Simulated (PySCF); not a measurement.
## Computed NMR parameters against published values

Bonds (- single, = double, # triple, : aromatic): F1-C2 1.328 Å, C2:C3 1.380 Å, C3:C4 1.380 Å, C4-F5 1.328 Å, C4:C6 1.385 Å, C6-F7 1.324 Å, C6:C8 1.387 Å, C8-F9 1.321 Å, C8:C10 1.387 Å, C10-F11 1.324 Å, C10:C2 1.385 Å. C3 carries H12.

Theory: PBE0-D3(BJ)/def2-TZVP geometry, NMR shieldings at B97-2/pcSseg-2/GIAO, in PySCF (one averaged value for each set of equivalent atoms, no relativistic terms, single conformer, no solvent model).

Reference values: measured (G. Saielli, R. Bini, A. Bagno, Computational 19F NMR. 2. Organic compounds, RSC Adv. 2014, ESI (exp. from Berger-Braun-Kalinowski 1994 and Everett 1995)).
```tsv
atoms	quantity	reference	computed	computed, scaled
F1/F5	δ $^{19}$F vs CFCl3	-138.9	-142.7	-138.7
F9	δ $^{19}$F vs CFCl3	-153.8	-157.2	-152.3
F7/F11	δ $^{19}$F vs CFCl3	-162.3	-168.3	-162.8
```

Computed shifts are σ(ref) − σ with the named reference compound (TMS for H and C) calculated as an isolated molecule at the same level. The measured values may be among those fitted. Shieldings were converted by a linear fit to measured shifts: $^{19}$F (scatter 4.8 ppm rms, 5.6 ppm with the 3 outliers that the fit left out vs CFCl3, solution or neat liquid, with a term for F on sp3 carbon). Occasional misses reach two or three times the rms, and more in compound classes unlike the fitted ones.

How far are the unscaled $^{19}$F shifts from the references?

## Answers

Mean signed difference -4.40 ppm, mean absolute 4.40 ppm over 3 comparisons; the largest is -6.0 ppm at F7/F11 (aryl fluorine).

Time and hardware: the B97-2/pcSseg-2 NMR shielding run behind this (12 atoms in its input) needed 2.7 min of wall time on 2 threads of Intel Xeon at 2.5 GHz, with a peak memory of 2.8 GiB. The host was shared, so the time is rough.
